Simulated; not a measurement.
Ionisation ladder of niobium, from Nb I to Nb XXII. Each ion is in the ground configuration listed by NIST, and IE = E(next ion) - E(this ion). All-electron calculation, scalar-relativistic Kohn-Sham, PBEsol, spin-polarised, spherical densities, finite nucleus; open shells are filled with parallel spins first (spin-orbit coupling, left out, can overturn this in heavy ions); Fermi nuclear charge, rms radius 4.324 fm. Program: a radial shooting solver on a logarithmic mesh with Libxc functionals.

species       configuration  E (hartree)  IE, Delta-SCF (eV)  IE, NIST (eV)       kind  error (eV)
Nb I           [Kr] 4d4 5s1  -3817.56441               7.205          6.759       exp.      +0.446
Nb II              [Kr] 4d4  -3817.29962              14.916         14.320  semi-emp.      +0.596
Nb III             [Kr] 4d3  -3816.75147              25.534         25.040  semi-emp.      +0.494
Nb IV              [Kr] 4d2  -3815.81312              37.489          37.61       exp.      -0.122
Nb V               [Kr] 4d1  -3814.43544              50.496         50.573       exp.      -0.077
Nb VI                  [Kr]  -3812.57975              102.46         102.07  semi-emp.        +0.4
Nb VII    [Ar] 3d10 4s2 4p5  -3808.81440              119.70          119.1       exp.        +0.6
Nb VIII   [Ar] 3d10 4s2 4p4  -3804.41546              137.11            136     theory        +1.1
Nb IX     [Ar] 3d10 4s2 4p3  -3799.37669              160.64            159  semi-emp.        +1.4
Nb X      [Ar] 3d10 4s2 4p2  -3793.47341              179.77            180     theory        -0.2
Nb XI     [Ar] 3d10 4s2 4p1  -3786.86689              198.93          200.3  semi-emp.        -1.3
Nb XII        [Ar] 3d10 4s2  -3779.55625              247.04          246.1  semi-emp.        +0.9
Nb XIII       [Ar] 3d10 4s1  -3770.47774              270.28         268.59       exp.        +1.7
Nb XIV            [Ar] 3d10  -3760.54506              483.77            483  semi-emp.        +1.3
Nb XV              [Ar] 3d9  -3742.76697              533.09            530     theory        +3.1
Nb XVI             [Ar] 3d8  -3723.17639              583.85            581     theory        +2.8
Nb XVII            [Ar] 3d7  -3701.72037              635.95            636     theory        0.0
Nb XVIII           [Ar] 3d6  -3678.34949              689.28            688     theory        +1.3
Nb XIX             [Ar] 3d5  -3653.01888              760.18            758     theory        +2.2
Nb XX              [Ar] 3d4  -3625.08265              818.07            816     theory        +2.1
Nb XXI             [Ar] 3d3  -3595.01907              877.28            877     theory        +0.3
Nb XXII            [Ar] 3d2  -3562.77978              937.70            940     theory        -2.3

Reference values: NIST Atomic Spectra Database (exp. = measured, semi-emp. = semi-empirical, theory = theoretical value adopted there). Errors are taken from the NIST values before rounding. The ionisation energy per charge of the ion left behind rises most, in proportion, at Nb VI ([Kr]), from 10.099 to 17.077 eV. Against the entries that are not theoretical the mean signed error is +1.2 % and the largest +6.6 %. Open shells are spherical and high-spin; term and fine-structure splittings are not resolved.

Time and hardware: 23 timed runs behind this took 0.11 to 0.18 s of wall time each (median 0.13 s), on one thread (processor not recorded).
